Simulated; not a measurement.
Eu4+, 59 electrons, occupied as [Xe] 4f5. Calculated with a radial shooting solver on a logarithmic mesh with Libxc functionals: scalar-relativistic Kohn-Sham, PBEsol, spin-polarised, spherical densities, finite nucleus; open shells are filled with parallel spins first (spin-orbit coupling, left out, can overturn this in heavy ions); Fermi nuclear charge, rms radius 5.1115 fm.

Normalised radial functions P(r) = r R(r), r in bohr:

r,4d down,4f up,4f down
0.0007966,0.0000,0.0000,0.0000
0.0009127,0.0000,0.0000,0.0000
0.001054,0.0000,0.0000,0.0000
0.001208,0.0000,0.0000,0.0000
0.001384,0.0000,0.0000,0.0000
0.001585,0.0000,0.0000,0.0000
0.001831,0.0000,0.0000,0.0000
0.002097,0.0001,0.0000,0.0000
0.002403,0.0001,0.0000,0.0000
0.002753,0.0001,0.0000,0.0000
0.003179,0.0002,0.0000,0.0000
0.003642,0.0003,0.0000,0.0000
0.004173,0.0004,0.0000,0.0000
0.004819,0.0006,0.0000,0.0000
0.005521,0.0009,0.0000,0.0000
0.006326,0.0013,0.0000,0.0000
0.007247,0.0019,0.0000,0.0000
0.00837,0.0028,0.0000,0.0000
0.009589,0.0040,0.0000,0.0000
0.01099,0.0058,0.0000,0.0000
0.01259,0.0083,0.0001,0.0001
0.01454,0.0121,0.0001,0.0001
0.01665,0.0172,0.0002,0.0002
0.01908,0.0243,0.0003,0.0003
0.02186,0.0342,0.0005,0.0005
0.02525,0.0487,0.0009,0.0008
0.02892,0.0674,0.0014,0.0014
0.03314,0.0924,0.0022,0.0022
0.03827,0.1274,0.0037,0.0036
0.04384,0.1702,0.0058,0.0058
0.05023,0.2241,0.0092,0.0091
0.05755,0.2898,0.0142,0.0141
0.06646,0.3725,0.0224,0.0221
0.07614,0.4608,0.0339,0.0335
0.08724,0.5550,0.0505,0.0499
0.09995,0.6475,0.0740,0.0731
0.1154,0.7314,0.1088,0.1076
0.1322,0.7822,0.1536,0.1517
0.1515,0.7883,0.2121,0.2095
0.175,0.7270,0.2910,0.2875
0.2005,0.5914,0.3825,0.3777
0.2297,0.3751,0.4894,0.4831
0.2631,0.0850,0.6085,0.6004
0.3039,-0.2782,0.7410,0.7307
0.3482,-0.6366,0.8632,0.8508
0.3989,-0.9645,0.9720,0.9576
0.457,-1.2169,1.0557,1.0402
0.5278,-1.3635,1.1062,1.0906
0.6046,-1.3736,1.1120,1.0973
0.6927,-1.2693,1.0766,1.0639
0.7936,-1.0811,1.0042,0.9949
0.9166,-0.8358,0.8960,0.8918
1.05,-0.6030,0.7743,0.7764
1.203,-0.3997,0.6437,0.6530
1.389,-0.2341,0.5059,0.5218
1.592,-0.1272,0.3844,0.4041
1.824,-0.0618,0.2771,0.2981
2.089,-0.0264,0.1881,0.2078
2.413,-0.0092,0.1158,0.1321
2.765,-0.0028,0.0675,0.0798
3.167,-0.0007,0.0360,0.0442
3.629,-0.0002,0.0172,0.0221
4.191,0.0000,0.0068,0.0093
4.801,0.0000,0.0025,0.0035

4d down: eigenvalue -184.52 eV, 1 radial node at r = 0.273 bohr, <r> = 0.648 bohr, 90 % of the charge inside 0.973 bohr. 4f up: eigenvalue -54.476 eV, 0 radial nodes, <r> = 0.816 bohr, 90 % of the charge inside 1.36 bohr. 4f down (empty): eigenvalue -50.359 eV, 0 radial nodes, <r> = 0.836 bohr, 90 % of the charge inside 1.40 bohr.

The calculation behind this took 0.3 s of wall time on one thread (processor not recorded).
